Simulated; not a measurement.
The numbers below are computed, except where a source is named.
Kinetic energies: the exact non-interacting value of the Kohn-Sham orbitals and orbital-free approximations, as 100 (|E| - |E exact|)/|E exact|, negative where the magnitude is too small. Species: Au [Xe] 4f14 5d10 6s1; Hs+ [Rn] 5f14 6d5 7s2. Code: a radial shooting solver on a logarithmic mesh with Libxc functionals. Model: non-relativistic Kohn-Sham, exchange-only LDA, spin-polarised, spherical densities, point nucleus. Every spin shell is full or empty, so the densities are truly spherical. Functionals are evaluated on that one density, not self-consistently.

| functional | Au | Hs+ |
|---|---|---|
| exact (hartree) | 17852.6 | 37535.1 |
| Thomas-Fermi | -4.65 | -4.18 |
| von Weizsacker | -64.47 | -68.03 |
| TF + vW | +30.89 | +27.79 |
| LC94 | +0.01 | +0.04 |
| APBEK | +0.03 | +0.05 |
| Thakkar | -0.79 | -0.85 |
| Pearson | -0.85 | -0.75 |
| DePristo-Kress | -0.21 | -0.20 |
| Ernzerhof | -0.49 | -0.45 |

Time and hardware: of two timed runs behind this, the shorter took 0.44 s of wall time and the longer 0.5 s, on one thread (processor not recorded).
